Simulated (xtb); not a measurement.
xtb input:

```bash
xtb mol.xyz --gfn 2 --ohess tight --chrg 0 --uhf 0
```
mol.xyz:
```
4

F     -0.00923543    -0.35851973    -1.69343320
H      0.01511845    -0.34294463    -0.75155696
F     -0.01233760    -0.06168665     1.01661754
H     -0.03393801     0.75728013     1.47497146
```

Q: Predict the final energy.

A: -10.45486 Eh (GFN2-xTB).
